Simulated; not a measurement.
```yaml
crystal:
  periodic: [false, false, false]
  atoms:
    - {symbol: I, position_ang: [-2.813431, -2.030028, -1.961632]}
    - {symbol: C, position_ang: [-0.522049, 3.227019, -1.446349]}
    - {symbol: C, position_ang: [-0.647922, 2.038671, -2.171273]}
    - {symbol: C, position_ang: [-0.437940, 0.813492, -1.544460]}
    - {symbol: C, position_ang: [-0.091086, 0.716422, -0.178509]}
    - {symbol: C, position_ang: [-0.009884, 1.930607, 0.528709]}
    - {symbol: C, position_ang: [-0.211607, 3.172167, -0.085952]}
    - {symbol: I, position_ang: [0.284366, 2.004008, 2.651109]}
    - {symbol: C, position_ang: [-0.703963, -1.707179, 0.094341]}
    - {symbol: C, position_ang: [-0.465578, -2.980321, 0.600399]}
    - {symbol: C, position_ang: [0.669111, -3.218985, 1.388700]}
    - {symbol: C, position_ang: [1.571083, -2.177284, 1.643547]}
    - {symbol: C, position_ang: [1.321080, -0.899781, 1.139652]}
    - {symbol: C, position_ang: [0.159211, -0.640355, 0.376751]}
    - {symbol: H, position_ang: [-0.683519, 4.198460, -1.924826]}
    - {symbol: H, position_ang: [-0.921922, 2.059402, -3.230414]}
    - {symbol: H, position_ang: [-0.568316, -0.124465, -2.093587]}
    - {symbol: H, position_ang: [-0.147179, 4.089525, 0.503598]}
    - {symbol: H, position_ang: [-1.162662, -3.793170, 0.366102]}
    - {symbol: H, position_ang: [0.862305, -4.221541, 1.790593]}
    - {symbol: H, position_ang: [2.477690, -2.361016, 2.230113]}
    - {symbol: H, position_ang: [2.042221, -0.095656, 1.323379]}
basis:
  gaussian: {orbitals: def2-TZVP, initial_orbitals: start.molden}
total_charge: -1
magnetization: {spin_polarized: true, initial_magnetization: 1}
hamiltonian: {xc: pbe0, dispersion: d4}
scf: {omitted_lower_state_checks: [starts]}
output: {orbitals: {seedname: orbitals}}
```

The file start.molden holds the orbitals of an earlier run on this structure, at another level or in another basis.

```sh
$ dft run in.yaml --threads 4 --pin off --events-out ev --progress --plain --max-ram 6963MiB
```

(1) Does this run fit into the memory that it is given?

Answers

(1) No. It has 520 basis functions, and the program plans for 10 GiB where 7 GiB are given.

Time and hardware: the PBE0-D4/def2-TZVP single point behind this (22 atoms in its input) lasted 16 s of wall time on 4 threads of Arm Neoverse V2. The host was shared, and the program was a development build.
